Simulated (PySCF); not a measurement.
**29Si chemical shifts**

Theoretical values (PySCF 2.14): coordinates at the GFN2-xTB level, GIAO PBE0/pcSseg-1 shieldings. Equivalent nuclei averaged, no solvent model, relativity neglected, single conformer.

Shieldings were converted by a linear fit to measured shifts: 29Si (scatter 8.9 ppm rms, 25.8 ppm with the 6 outliers that the fit left out vs TMS, solution or neat liquid). A few per cent of atoms miss by over 2 rms, more outside the fitted compound classes.

Problem. Give the 29Si shifts of `F[SiH2][Si@H]([SiH3])O[SiH3]`, `F[Si](F)(F)[Si@@H](P)C1CCC1`, `C[C@@H]1C=C(Cl)C[SiH2]1`, `C/C=N\[SiH3]`.

Solution. 
| compound | environment | δ (ppm) |
| --- | --- | --- |
| [F:1][SiH2:2][Si@H:3]([SiH3:4])[O:5][SiH3:6] | Si2: silicon bonded to F, Si, 2 H | -6.4 |
| [F:1][SiH2:2][Si@H:3]([SiH3:4])[O:5][SiH3:6] | Si3: silicon bonded to O, 2 Si, H | -24.1 |
| [F:1][SiH2:2][Si@H:3]([SiH3:4])[O:5][SiH3:6] | Si6: silicon bonded to O, 3 H | -40.1 |
| [F:1][SiH2:2][Si@H:3]([SiH3:4])[O:5][SiH3:6] | Si4: silicon bonded to Si, 3 H | -103.3 |
| [F:1][Si:2]([F:3])([F:4])[Si@@H:5]([PH2:6])[CH:7]1[CH2:8][CH2:9][CH2:10]1 | Si2: silicon bonded to 3 F, Si | -41.9 |
| [F:1][Si:2]([F:3])([F:4])[Si@@H:5]([PH2:6])[CH:7]1[CH2:8][CH2:9][CH2:10]1 | Si5: silicon bonded to C, P, Si, H | -53.0 |
| C[C@@H]1C=C(Cl)C[SiH2]1 | silicon bonded to 2 C, 2 H, in a 5-membered ring | -29.3 |
| C/C=N\[SiH3] | silicon bonded to N, 3 H | -68.9 |

Time and hardware: 4 timed runs behind this (PBE0/pcSseg-1 NMR shielding; inputs of 11 to 20 atoms) took 7.3 s to 1.7 min of wall time each, on one thread of various Arm Neoverse processors. The hosts were shared with other jobs, which can slow a run.
